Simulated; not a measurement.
`BC[SiH2]Cl` → `BC` + `[SiH]Cl`  (silylene formation by 1,1-elimination)

Computed with an electronic-structure code on PBE0-D4/def2-TZVP structures; ΔE is electronic, products minus reactants. CBS: MP2 limit from def2 TZ/QZ plus the TZ coupled-cluster correction, frozen cores. This one scheme is used for every species. Functionals use def2-TZVPP. Each species was taken in one conformer, which may not be the lowest.

```json
{"level": "PBE0-D4", "ΔE (kJ/mol)": "221.9"}
{"level": "r2SCANh", "ΔE (kJ/mol)": "228.1"}
```

What does CCSD(T)/CBS give? (An estimate is asked.)

The program gave: +214.6 kJ/mol. The listed levels differ from it by 7.3, 13.5 kJ/mol.

Largest T1 diagnostic among the species: 0.013.

From r2SCAN to r2SCAN0 (25 % exact exchange), in def2-TZVPP and without D4, ΔE moves by +4.2 kJ/mol. At CCSD(T), def2-SVP lies −17.7 kJ/mol from the extrapolated value and def2-TZVPP −5.0 kJ/mol.

CCSD(T)/CBS has its own doubt, a few kJ/mol and more with outer-core shells, so smaller differences from it don't rank the levels.

Wall times of runs on species here (3 to 10 atoms): CCSD(T)/def2-SVP single point (3 runs), 0.55 to 3.8 s each; PBE0-D4/def2-TZVP vibrational analysis (3 runs), 11 s to 2.9 min each. They ran on 2 threads of Arm Neoverse V1 (where recorded). Some hosts were shared, so the times are rough. The program was a development build.
